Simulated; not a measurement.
Q: The lawrencium ion Lr4+, 99 electrons, occupied as [Rn] 5f13 (the NIST ground configuration). Method: scalar-relativistic Kohn-Sham, B86b exchange with PBE correlation, spin-unpolarised, spherical densities, finite nucleus; Fermi nuclear charge, rms radius 5.95 fm (estimated from 0.836 A^(1/3) + 0.57 fm); computed with a radial shooting solver on a logarithmic mesh with Libxc functionals. Some entries of the table are withheld. Estimate them.

orbital  occ.  eigenvalue (Ry)  <1/r> (bohr^-1)
1s          2              (1)            153.0
2s          2        -2214.565            36.15
2p          6        -1754.850              (2)
3s          2        -581.0006            13.14
3p          6        -456.5247              (3)
3d         10        -366.9675            9.952
4s          2        -159.7417            5.762
4p          6              (4)            4.889
4d         10        -85.14575            4.402
4f         14        -51.30153            4.060
5s          2        -39.87102            2.685
5p          6        -26.77330            2.261
5d         10        -14.89596            1.907
6s          2         -8.31981            1.154
6p          6         -5.18592           0.8960
5f         13         -4.05552            1.384
6d          0         -2.63444           0.6145
7s          0         -2.61366           0.4866
7p          0              (5)           0.3909

A: 
(1) 1s eigenvalue (Ry): -11304.35
(2) 2p <1/r> (bohr^-1): 27.99
(3) 3p <1/r> (bohr^-1): 10.90
(4) 4p eigenvalue (Ry): -119.2854
(5) 7p eigenvalue (Ry): -1.89771

Timing: the run behind this took 0.2 s of wall time on one thread (processor not recorded).
